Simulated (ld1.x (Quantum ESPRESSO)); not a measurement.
## Building the ultrasoft potential for B (PBEsol, non-relativistic).

boron (B), ultrasoft, made with ld1.x (Quantum ESPRESSO) 7.5 (PBEsol, non-relativistic). Core [He], reference 2s1.75 2p1.25. Waves: 2s (bound): rcut 1.20, rcutus 1.55 bohr; 2s channel at 4.55 Ry: rcut 1.20, rcutus 1.55 bohr; 2p (bound): rcut 3.05, rcutus 3.80 bohr; 2p channel at 1.75 Ry: rcut 3.05, rcutus 3.80 bohr. Local part: all-electron potential smoothed inside 1.40 bohr (lloc = -1). Core correction: a·sin(br)/r model core inside 1.15 bohr. Augmentation charge: built from norm-conserving waves at rcut, not smoothed further.

Q: Is the overlap operator S = 1 + Σ q|β⟩⟨β| positive definite (Bessel basis up to 400 Ry)?

A: Yes: its lowest eigenvalue is 0.40 (p channel).

Q: Tests: 2s2 2p1; 2s2 2p0; 2s1 2p0; 2s1 2p2; 2s0 2p3; 2s1 2p1; 2s2 2p0.5. Which has the largest error in its energy relative to the reference configuration, and how large is it?

A: 2s1 2p0, with +301 meV (all-electron minus pseudo) on +31.95 eV.

A Bessel basis up to 400 Ry misses an occupied level by 0.29 Ry, so cutoffs and ghosts were not judged.

Run time: the calculation behind this took 3.4 s of wall time on one thread (processor not recorded).
